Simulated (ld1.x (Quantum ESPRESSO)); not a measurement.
**Scattering properties, ultrasoft potential for lanthanum**

* Element: La (Z = 57)
* Generator: ld1.x (Quantum ESPRESSO) 7.5
* Type: ultrasoft
* Functional: PBE
* Relativity: scalar-relativistic
* Frozen core: [Kr] 4d10
* Valence charge: 11
* Reference configuration: 4f0 5s2 5p6 5d1 6s2 6p0
* Partial waves: 5s (bound): rcut 2.30, rcutus 2.50 bohr; 6s (bound): rcut 2.30, rcutus 2.50 bohr; 5p (bound): rcut 2.35, rcutus 2.80 bohr; 6p (bound, empty): rcut 2.35, rcutus 2.80 bohr; 5d (bound): rcut 3.30, rcutus 4.25 bohr; 5d channel at 1.25 Ry: rcut 3.30, rcutus 4.25 bohr; 4f (bound, empty): rcut 1.20, rcutus 1.70 bohr; 4f channel at 0.75 Ry: rcut 1.20, rcutus 1.70 bohr
* Local potential: all-electron potential smoothed inside 1.65 bohr (lloc = -1)
* Core correction: Bessel-smoothed model core inside 1.75 bohr
* Augmentation charge: PSQ, inside the norm-conserving radii

The phase is arctan(r·u′/u) with u = r·R(r), unwrapped; energies in Ry, scanned from -5 to 5 Ry. A pole is an energy at which the radial function vanishes at the test radius. The pseudo phase is shifted by a multiple of π to meet the all-electron one at the reference energy, and phase errors are pseudo minus all-electron; the curves can meet again beyond the range given. Levels narrower than the energy grid can be missing from the lists of poles.

```json
{"channel": "s", "radius (bohr)": "4.60", "reference energy (Ry)": "-0.27", "poles, all-electron": "-2.86, 0.28, 3.15", "poles, pseudo": "-2.86, 0.28, 3.24", "unbroken range about the reference energy with phases within 0.05 rad": "below 1.4", "phase error 1 Ry above the reference energy (rad)": "+0.001"}
{"channel": "p", "radius (bohr)": "4.60", "reference energy (Ry)": "-0.10", "poles, all-electron": "-1.64, 0.83, 3.88", "poles, pseudo": "-1.64, 0.80, 3.04", "unbroken range about the reference energy with phases within 0.05 rad": "below 1.5", "phase error 1 Ry above the reference energy (rad)": "-0.008"}
{"channel": "d", "radius (bohr)": "4.60", "reference energy (Ry)": "-0.23", "poles, all-electron": "-0.09, 1.90", "poles, pseudo": "-0.10, 1.87, 3.77", "unbroken range about the reference energy with phases within 0.05 rad": "below 2.4", "phase error 1 Ry above the reference energy (rad)": "-0.034"}
{"channel": "f", "radius (bohr)": "4.60", "reference energy (Ry)": "-0.32", "poles, all-electron": "-0.31, 1.33, 3.62", "poles, pseudo": "-0.31, 1.33, 3.63", "unbroken range about the reference energy with phases within 0.05 rad": "below 5.0", "phase error 1 Ry above the reference energy (rad)": "+0.000"}
```

The ghost test of this file was not conclusive. Its overlap operator is not positive definite in a basis up to 400 Ry (lowest eigenvalue s -0.05, p -0.13), so the file is unfit for use: the generalised eigenproblem breaks down once the basis is large enough, and its test numbers describe a broken file.

Phases in the s channel:

| E (Ry) | all-electron | pseudo |
| --- | --- | --- |
| -5.00 | 1.469 | 1.469 |
| -4.74 | 1.466 | 1.466 |
| -4.48 | 1.463 | 1.463 |
| -4.22 | 1.459 | 1.459 |
| -3.96 | 1.455 | 1.455 |
| -3.70 | 1.450 | 1.450 |
| -3.44 | 1.445 | 1.445 |
| -3.18 | 1.439 | 1.439 |
| -2.92 | 1.428 | 1.428 |
| -2.66 | -1.716 | -1.716 |
| -2.40 | -1.726 | -1.726 |
| -2.14 | -1.738 | -1.738 |
| -1.88 | -1.753 | -1.753 |
| -1.62 | -1.774 | -1.774 |
| -1.36 | -1.802 | -1.802 |
| -1.10 | -1.847 | -1.847 |
| -0.84 | -1.933 | -1.933 |
| -0.58 | -2.170 | -2.170 |
| -0.32 | -3.469 | -3.469 |
| -0.06 | -4.476 | -4.476 |
| 0.20 | -4.678 | -4.678 |
| 0.46 | -4.774 | -4.774 |
| 0.72 | -4.853 | -4.852 |
| 0.98 | -4.953 | -4.951 |
| 1.24 | -5.162 | -5.153 |
| 1.50 | -6.013 | -5.944 |
| 1.76 | -7.308 | -7.272 |
| 2.02 | -7.609 | -7.595 |
| 2.28 | -7.718 | -7.709 |
| 2.54 | -7.776 | -7.769 |
| 2.80 | -7.815 | -7.808 |
| 3.06 | -7.845 | -7.837 |
| 3.32 | -7.871 | -7.861 |
| 3.58 | -7.896 | -7.884 |
| 3.84 | -7.923 | -7.907 |
| 4.10 | -7.957 | -7.932 |
| 4.36 | -8.007 | -7.963 |
| 4.62 | -8.097 | -8.008 |
| 4.88 | -8.344 | -8.082 |

Time and hardware: the calculation behind this took 2.9 s of wall time on one thread (processor not recorded).
